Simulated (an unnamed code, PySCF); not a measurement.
Energy difference R1 + R2 → P1, each structure at its B3LYP-D3(BJ)/def2-SVP stationary point, reached from a drawn start (curvature not checked).
R1: H6O7Si2 (SMILES O[Si](O)(O)O[Si](O)(O)O), charge 0, multiplicity 1.
P1, FH11O9Si2 (SMILES F.O.O.O[Si](O)(O)O[Si](O)(O)O) (charge 0, multiplicity 1):
```xyz
23

O      1.89611     0.85355     0.36429
Si     0.27922     0.56379     0.11273
O     -0.08269     0.14816    -1.43051
O     -0.05877    -0.61795     1.23277
O     -0.66271     1.88312     0.43093
Si    -2.30863     1.80694     0.23108
O     -2.64810     1.54225    -1.35624
O     -2.70375     0.52335     1.22315
O     -3.10806     3.13947     0.75223
H      2.32552     1.45604    -0.25483
H      0.35354    -0.69089    -1.77013
H     -0.99162    -0.57014     1.51472
H     -1.95044     1.01389    -1.78727
H     -3.63682     0.28791     1.29135
H     -3.23188     3.84160     0.10266
F      2.58827    -2.99115    -0.15745
H      2.57100    -2.42108     0.65502
O      1.21038    -1.99413    -2.14880
H      1.62608    -2.44801    -1.37490
H      1.95861    -1.80881    -2.73204
O      2.43855    -1.49897     1.78001
H      2.66799    -0.61563     1.43450
H      1.46791    -1.40321     1.88671
```
R2, FH5O2 (SMILES F.O.O) (charge 0, multiplicity 1):
```xyz
8

F      0.340    -1.434    -0.910
H     -0.471    -0.964    -0.662
O      1.150     0.671     0.573
H      1.214    -0.106    -0.021
H      1.460     0.339     1.427
O     -1.398     0.146    -0.048
H     -1.685     0.772    -0.728
H     -0.609     0.575     0.368
```

P less R. No zero-point or thermal terms. One arrangement of each flexible species, with no search for the lowest. No counterpoise correction.

Cores are frozen in the correlated methods.

Programs: unnamed code (Gaussian orbitals); PySCF for the D3/D4 terms. All values are computed, each at the level named.

PBE/def2-TZVPP gives -15.84 kcal/mol for the reaction energy.

Task: How do the other levels lie against it? Give each less PBE: PBE-D3(BJ)/def2-TZVPP, r2SCAN/def2-TZVPP, B3LYP/def2-TZVPP, wB97M-V/def2-TZVPP, MP2/cc-pV(Q+d)Z, CCSD(T)/cc-pV(D+d)Z.

Result: PBE-D3(BJ)/def2-TZVPP -3.00; r2SCAN/def2-TZVPP -0.83; B3LYP/def2-TZVPP 2.94; wB97M-V/def2-TZVPP -0.97; MP2/cc-pV(Q+d)Z -0.05; CCSD(T)/cc-pV(D+d)Z -5.80 kcal/mol. 1 of 6 lie above PBE; the widest gap is to CCSD(T)/cc-pV(D+d)Z. A double-zeta basis without counterpoise correction overbinds hydrogen-bonded complexes, so that gap reflects the basis as well as the method.

The unnamed code is a quantum-chemistry and plane-wave program.
